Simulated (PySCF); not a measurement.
H2Cl2FGeN, singlet, at a GFN2-xTB geometry; PySCF with PBE/6-31G, IEF-PCM(toluene).

The PySCF input:
```python
from pyscf import gto, scf, dft, solvent

mol = gto.Mole()
mol.atom = '''
    N     1.93806127   -0.28757513    0.33649633
    Ge    0.15268217   -0.07710321    0.14048698
    F    -0.44395482   -0.75903348    1.64374429
    Cl   -0.34485662    1.94370685    0.08971545
    Cl   -0.78683411   -1.21317737   -1.37334124
    H     2.25194800   -1.22403085    0.55092481
    H     2.53012907    0.11665923   -0.37404260
'''
mol.basis = '6-31g'
mol.verbose = 4
mol.build()

mf = dft.RKS(mol)
mf.xc = 'pbe'
mf = mf.PCM()
mf.with_solvent.method = 'IEF-PCM'
mf.with_solvent.eps = 2.3741
mf.with_solvent.vdw_scale = 1.1
mf.kernel()
mf.analyze()
```

**Question.** Write the output that PySCF gives for this input, abridged.

**Answer.** 
```
PySCF version 2.14.0

[INPUT] verbose = 4
[INPUT] num. atoms = 7
[INPUT] num. electrons = 84
[INPUT] charge = 0
[INPUT] spin (= nelec alpha-beta = 2S) = 0
[INPUT] symmetry False subgroup None
[INPUT] Mole.unit = angstrom
[INPUT] Symbol           X                Y                Z      unit          X                Y                Z       unit  Magmom
[...]
nuclear repulsion = 607.591696353904
number of shells = 39
number of NR pGTOs = 234
number of NR cGTOs = 75
basis = 6-31g
ecp = {}

******** <class 'pyscf.solvent._attach_solvent.PCMRKS'> ********
method = PCMRKS
initial guess = minao
damping factor = 0
level_shift factor = 0
DIIS = <class 'pyscf.scf.diis.CDIIS'>
diis_start_cycle = 1
diis_space = 8
diis_damp = 0
SCF conv_tol = 1e-09
SCF conv_tol_grad = None
SCF max_cycles = 50
direct_scf = True
direct_scf_tol = 1e-13
XC library pyscf.dft.libxc version 7.1.2
    S. Lehtola, C. Steigemann, M. J. T. Oliveira, and M. A. L. Marques,  SoftwareX 7, 1–5 (2018)
XC functionals = pbe
    J. P. Perdew, K. Burke, and M. Ernzerhof,  Phys. Rev. Lett. 77, 3865 (1996)
    J. P. Perdew, K. Burke, and M. Ernzerhof,  Phys. Rev. Lett. 78, 1396 (1997)
    J. P. Perdew, K. Burke, and M. Ernzerhof,  Phys. Rev. Lett. 77, 3865 (1996)
    J. P. Perdew, K. Burke, and M. Ernzerhof,  Phys. Rev. Lett. 78, 1396 (1997)
radial grids:
    Treutler-Ahlrichs [JCP 102, 346 (1995); DOI:10.1063/1.469408] (M4) radial grids

becke partition: Becke, JCP 88, 2547 (1988); DOI:10.1063/1.454033
pruning grids: <function nwchem_prune>
grids dens level: 3
symmetrized grids: False
atomic radii adjust function: <function treutler_atomic_radii_adjust>
small_rho_cutoff = 0
******** <class 'pyscf.solvent.pcm.PCM'> (In testing) ********

WARN: PCM is an experimental feature. It is still in testing.
Features and APIs may be changed in the future.

lebedev_order = 29 (302 grids per sphere)
eps = 2.3741
frozen = False
Set gradient conv threshold to 3.16228e-05
Initial guess from minao.
tot grids = 106184
PCM E_diel = -0.000503598234143766
Solvent Energy = -0.000503598234143766
init E= -3151.91688602595
[...]
PCM E_diel = -0.0155426876309195
Solvent Energy = -0.0155426876309195
cycle= 1 E= -3151.85800535635  delta_E= 0.0589  |g|= 0.836  |ddm|= 2.85
[...]
PCM E_diel = -0.0146048465750104
Solvent Energy = -0.0146048465750104
cycle= 2 E= -3151.27866378908  delta_E= 0.579  |g|= 1.94  |ddm|= 3.25
[...]
PCM E_diel = -0.00938300573311423
Solvent Energy = -0.00938300573311423
cycle= 3 E= -3151.99849421379  delta_E= -0.72  |g|= 0.284  |ddm|= 2.31
[...]
PCM E_diel = -0.0088345873696252
Solvent Energy = -0.0088345873696252
cycle= 4 E= -3152.02096908847  delta_E= -0.0225  |g|= 0.0753  |ddm|= 0.479
[...]
PCM E_diel = -0.00909484476486022
Solvent Energy = -0.00909484476486022
cycle= 5 E= -3152.02163987841  delta_E= -0.000671  |g|= 0.0364  |ddm|= 0.0817
[...]
PCM E_diel = -0.00887793053373353
Solvent Energy = -0.00887793053373353
cycle= 6 E= -3152.02193361653  delta_E= -0.000294  |g|= 0.0125  |ddm|= 0.0507
[...]
PCM E_diel = -0.0089210098728876
Solvent Energy = -0.0089210098728876
cycle= 7 E= -3152.02196078028  delta_E= -2.72e-05  |g|= 0.00273  |ddm|= 0.0109
[...]
PCM E_diel = -0.00892839393314339
Solvent Energy = -0.00892839393314339
cycle= 8 E= -3152.02196239488  delta_E= -1.61e-06  |g|= 0.000297  |ddm|= 0.0035
[...]
PCM E_diel = -0.00892942487003199
Solvent Energy = -0.00892942487003199
cycle= 9 E= -3152.0219624147  delta_E= -1.98e-08  |g|= 0.000131  |ddm|= 0.000602
[...]
PCM E_diel = -0.00892999361323839
Solvent Energy = -0.00892999361323839
cycle= 10 E= -3152.02196242029  delta_E= -5.58e-09  |g|= 2.29e-05  |ddm|= 0.000226
[...]
PCM E_diel = -0.00892988538812265
Solvent Energy = -0.00892988538812265
cycle= 11 E= -3152.0219624204  delta_E= -1.11e-10  |g|= 2.92e-06  |ddm|= 3.51e-05
[...]
PCM E_diel = -0.00892984592910446
Solvent Energy = -0.00892984592910446
Extra cycle  E= -3152.0219624204  delta_E= 9.09e-13  |g|= 4.84e-06  |ddm|= 1.36e-05
converged SCF energy = -3152.0219624204
**** SCF Summaries ****
Total Energy =                       -3152.021962420395994
Nuclear Repulsion Energy =             607.591696353903558
One-electron Energy =                -5590.080107163567845
Two-electron Energy =                 1830.475378235197695
Two-electron Coulomb Energy =         1983.485039036116632
DFT Exchange-Correlation Energy =     -153.009660800918823
HOMO-LUMO gap [eV] =                     4.141861371697360
**** MO energy ****
[...]
 ** Mulliken pop on meta-lowdin orthogonal AOs  **
 ** Mulliken pop  **
 ** Mulliken atomic charges  **
charge of    0N =     -0.62795
charge of    1Ge =      0.98709
charge of    2F =     -0.42562
charge of    3Cl =     -0.20534
charge of    4Cl =     -0.23808
charge of    5H =      0.25713
charge of    6H =      0.25277
Dipole moment(X, Y, Z, Debye):  3.29892, -0.60511, -1.89002
```
